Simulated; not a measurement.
The gradient vanishes at this geometry of [GaH2]+ (point group D∞h).

```xyz
3

Ga     0.0000     0.0000     0.0000
H      1.5276     0.0000     0.0000
H     -1.5276     0.0000     0.0000
```
Charge +1, spin multiplicity 1.

### Question
Minimum or saddle, according to PBE0-D3(BJ)/def2-TZVP, restricted?

### Answer
Minimum. Harmonic wavenumbers (cm⁻¹): 678, 678, 2096, 2184. The finite-difference Hessian keeps the D3 coordination weights fixed.
